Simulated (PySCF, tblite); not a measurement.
# Complex of selenium difluoride and dimethyl sulfide

A gas-phase complex of selenium difluoride and dimethyl sulfide; neutral, singlet. The structure comes from a short search (6 tight-binding starts) and was relaxed by PBE0-D3(BJ)/def2-SVPD; another way of binding may lie lower. No frequency run checks that it is a minimum.

Parts: 1 = selenium difluoride (F[Se]F), atoms 1–3; 2 = dimethyl sulfide (CSC), atoms 4–12.

```xyz
12

F     1.583   -1.963   -0.924
Se    1.839   -0.230   -0.574
F     0.157    0.106   -1.169
C     3.688   -2.470    1.315
S     4.187   -1.148    0.197
C     4.669   -2.107   -1.250
H     4.553   -3.100    1.560
H     2.889   -3.064    0.854
H     3.311   -1.994    2.228
H     5.006   -1.393   -2.012
H     5.494   -2.784   -0.993
H     3.806   -2.669   -1.627
```
Atom numbers follow the order of the file, from 1.

Contacts between parts, classed by geometry: Se2···S5 2.637 Å (short chalcogen bond, 170°).

Interaction energies are complex less parts, with the parts frozen as they stand in it; counterpoise-corrected, in kcal/mol (PySCF).

(1) Give the interaction energy at each level run.

(2) What holds them together? Decompose the wB97M-D3(BJ)/def2-SVPD energy: frozen parts, their antisymmetrised product, then relaxation.

The parts were also relaxed and run alone, at the levels used for the complex: shieldings by PBE0/pcSseg-1; core levels by delta-SCF with SCAN, pcX-2 on the ionised atom and pcseg-1 elsewhere, spin-free X2C (2p3/2 is the spin-free 2p value less a third of a first-order spin-orbit splitting).

Values alone: F3–Se2 bond (Å): 1.754; shielding of Se2 (ppm): -2086.0; shielding of S5 (ppm): 594.7; shielding of F3 (ppm): 385.4; F1 1s core level (eV): 692.89; F3 1s core level (eV): 692.89; S5 2p3/2 core level (eV): 169.15.

(3) What does binding change?

Answers

(1) 
```
                 level  interaction  superposition error removed
wB97M-D3(BJ)/def2-SVPD       -14.19                        -1.99
 PBE0-D3(BJ)/def2-SVPD       -18.74                        -2.08
```

(2) electrostatic -43.9, Pauli repulsion +62.8, orbital relaxation -32.3, dispersion correction -2.9 kcal/mol, which sum to the value before the counterpoise correction; the Pauli term holds the exchange-correlation of the frozen density too. Of the attraction, 56 % is electrostatic, 41 % is orbital relaxation, 4 % is dispersion correction.

(3) 
```tsv
property	alone	in the complex	change
F3–Se2 bond (Å)	1.754	1.815	+0.062
shielding of Se2 (ppm)	-2086.0	-956.4	+1129.5
shielding of S5 (ppm)	594.7	506.6	-88.1
shielding of F3 (ppm)	385.4	199.9	-185.5
F1 1s core level (eV)	692.89	691.33	-1.56
F3 1s core level (eV)	692.89	689.92	-2.97
S5 2p3/2 core level (eV)	169.15	170.18	+1.03
```

Shieldings and excitations lack spin-orbit coupling, which matters at and next to atoms heavier than Zn.

Time and hardware: on one thread of Arm Neoverse V2, PBE0/pcSseg-1 NMR shielding in PySCF, 30 s. The hosts were shared with other jobs.
